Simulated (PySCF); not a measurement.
Vibration and rotation of CmB

ROHF-MP2 constants of CmB, decet, about 7.1 electrons in the 5f shell (Mulliken) (basis Cm ANO-RCC-VDZP, B ANO-RCC-VDZP; spin-free X2C with a Gaussian nucleus; PySCF 2.14; masses 247.0703 and 11.0093 u):

```
ωe   : 506.9 cm⁻¹
ωexe : 2.27 cm⁻¹
Be   : 0.28469 cm⁻¹
αe   : 0.00171 cm⁻¹
```

Q: What force constant and bond length do these constants imply?

A: Reduced mass μred = 10.540 u; k = 5.8918×10⁻⁷·μred·ωe² (u, cm⁻¹, mdyn/Å) = 1.60 mdyn/Å; Re = √(16.8576/(μred·Be)) (u, cm⁻¹, Å) = 2.370 Å.

Q: Estimate the centrifugal constant D from the Kratzer relation and find the Dunham coefficient a1.

A: D = 4Be³/ωe² = 3.59e-07 cm⁻¹; a1 = −1 − αeωe/(6Be²) = -2.78.

Correlated steps freeze 35 core orbitals. These are scalar-relativistic numbers at best; spin–orbit coupling would shift them, the dissociation energy most. With d or f electrons several states lie close, and the lowest PBE0 determinant need not be the measured ground state.
